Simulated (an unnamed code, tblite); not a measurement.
Species of one formula, C4H22B18Fe²⁻ (singlet), each relaxed with r2SCAN-D4/def2-SVP in the unnamed code.

The xTB rows come from tblite. Correlated methods freeze 27 core orbitals; core or outer-core shells of Fe are correlated, in sets that lack core-valence functions. Single mean-field runs in def2-SVP, def2-TZVP are fitted with def2-universal-jkfit. A multiply charged anion in the gas phase is held together partly by the finite basis.

Run but left out: HF/def2-SVP, MP2/def2-SVP (A: restricted singlet, unstable towards broken spin symmetry); BHLYP-D4/def2-TZVP (A: restricted singlet, unstable in another Hartree–Fock run and untested here).

A: At PBE-D4/def2-SVP, PBE-D4/def2-TZVP, r2SCAN-D4/def2-TZVP, PBE0-D4/def2-SVP and others the highest occupied level of the charge -2 singlet lies above zero (up to 2.22 eV). The electron is either unbound and held by the finite basis, or the level is raised by self-interaction error. The restricted singlet is unstable towards broken spin symmetry in Hartree–Fock (as tested in another run); at PBE-D4/def2-TZVP, r2SCAN-D4/def2-TZVP, PBE0-D4/def2-SVP, PBE0-D4/def2-TZVP this wasn't settled. B: At PBE-D4/def2-SVP, PBE-D4/def2-TZVP, r2SCAN-D4/def2-TZVP, PBE0-D4/def2-SVP and others the highest occupied level of the charge -2 singlet lies above zero (up to 2.19 eV). The electron is either unbound and held by the finite basis, or the level is raised by self-interaction error. The restricted singlet is unstable towards broken spin symmetry in Hartree–Fock (as tested in another run); at PBE-D4/def2-TZVP, r2SCAN-D4/def2-TZVP, PBE0-D4/def2-SVP, PBE0-D4/def2-TZVP this wasn't settled.

Other spin states weren't relaxed.

A:

Cartesian coordinates in Å:
```
B 1.8118 3.1289 1.5410
B 1.5893 2.9061 -0.2104
B 0.1861 3.2199 0.8192
B 1.9759 1.4975 2.2556
B 0.0777 1.9768 -0.4637
B 0.4268 2.3590 2.3433
B 1.8534 0.2863 0.9294
B 0.4349 0.6019 1.9771
B 2.6976 1.8547 0.6778
B -1.7965 -3.1197 -1.5770
B -0.4850 -2.2417 -2.3989
B -0.1321 -3.1874 -0.9468
B -2.6823 -1.9225 -0.5866
B 0.6026 -1.5674 -1.1439
B -1.4897 -2.9985 0.1682
B -1.9025 -0.3158 -0.8134
B -1.5507 -1.2732 0.6594
B -2.0606 -1.4715 -2.1828
C -0.5266 1.6864 1.0942
C 1.5952 1.2150 -0.4619
C -0.0775 -2.0498 0.3331
C -0.6110 -0.6229 -1.8636
Fe -0.0108 -0.0065 0.0256
H -1.6040 1.7415 1.2732
H 2.0581 0.9273 -1.4114
H 2.3610 4.1120 1.9913
H 1.9830 3.6526 -1.0780
H -0.5027 4.2124 0.7532
H 2.6545 1.3006 3.2420
H -0.5606 2.2729 -1.4457
H -0.0999 2.7661 3.3549
H 2.5880 -0.6780 0.9404
H -0.0003 -0.0876 2.8710
H 3.8821 1.8797 0.4267
H 0.5774 -2.3591 1.1524
H -0.3444 0.1037 -2.6379
H -2.3237 -4.0896 -2.0795
H -0.0457 -2.4871 -3.4997
H 0.5752 -4.1688 -0.9244
H -3.8708 -2.0323 -0.3681
H 1.7766 -1.5413 -1.4276
H -1.7325 -3.8685 0.9748
H -2.6001 0.6708 -0.9118
H -1.9685 -1.0969 1.7811
H -2.7289 -1.1859 -3.1517
```

B:

```xyz
45

B     1.901    0.102    0.873
B     3.605    0.638   -1.419
B     3.283   -0.513   -0.101
B     2.702   -0.849   -1.731
B     2.419    1.965   -1.266
B     2.153    0.666   -2.447
B     1.369    1.648    0.165
B     0.771    1.280   -1.472
B     3.122    1.230    0.196
B    -0.771   -1.282    1.467
B    -3.603   -0.636    1.423
B    -2.148   -0.665    2.447
B    -2.697    0.850    1.732
B    -3.127   -1.230   -0.193
B    -3.284    0.514    0.104
B    -1.374   -1.649   -0.168
B    -1.905   -0.103   -0.874
B    -2.419   -1.965    1.267
C     1.044   -0.386   -1.687
C     1.685   -1.054   -0.358
C    -1.685    1.054    0.356
C    -1.041    0.385    1.683
Fe   -0.001   -0.001   -0.002
H     0.453   -1.027   -2.345
H     1.952   -0.228    2.036
H     4.716    0.772   -1.886
H     4.086   -1.278    0.382
H     3.014   -1.824   -2.371
H     2.691    3.087   -1.641
H     1.496   -2.115   -0.180
H     2.143    0.750   -3.653
H     1.005    2.609    0.824
H    -0.056    1.867   -2.133
H     3.919    1.805    0.910
H    -1.495    2.114    0.177
H     0.058   -1.869    2.126
H    -4.713   -0.769    1.894
H    -2.134   -0.749    3.653
H    -3.006    1.825    2.373
H    -3.927   -1.804   -0.904
H    -0.447    1.026    2.339
H    -4.088    1.280   -0.376
H    -1.014   -2.612   -0.827
H    -1.960    0.227   -2.037
H    -2.692   -3.087    1.644
```

**Question.** Estimate which lies lowest at each level, and how far above it the others are (kJ/mol).

**Answer.** 
```tsv
level	A	B
GFN1-xTB	0.0	53.1
GFN2-xTB	0.0	108.5
PBE-D4/def2-SVP	0.0	115.3
PBE-D4/def2-TZVP	0.0	110.6
r2SCAN-D4/def2-TZVP	0.0	114.0
PBE0-D4/def2-SVP	0.0	118.1
PBE0-D4/def2-TZVP	0.0	113.3
RPA@PBE/def2-SVP	0.0	122.4
```
Point groups (tolerance 0.1 Å): A C2, B C2h.

Time and hardware: 16 timed runs behind this (inputs of 45 atoms), on 1 to 2 threads of AMD EPYC 7R13, plus one NVIDIA H100 GPU for 12 of the runs. Of these: PBE-D4/def2-SVP single point in the unnamed code (2 runs), 3.5 to 3.6 s each on one NVIDIA H100 GPU, with 2 threads; PBE0-D4/def2-SVP single point in the unnamed code (2 runs), 3.6 to 4.4 s each on one NVIDIA H100 GPU, with 2 threads; PBE0-D4/def2-TZVP single point in the unnamed code (2 runs), 6 to 6.5 s each on one NVIDIA H100 GPU, with 2 threads; PBE-D4/def2-TZVP single point in the unnamed code (2 runs), 7.5 to 8.6 s each on one NVIDIA H100 GPU, with 2 threads; r2SCAN-D4/def2-TZVP single point in the unnamed code (2 runs), 8 to 8.5 s each on one NVIDIA H100 GPU, with 2 threads. Each time covers all that its run computed. The hosts and some GPUs were shared, and the unnamed code was a development build.
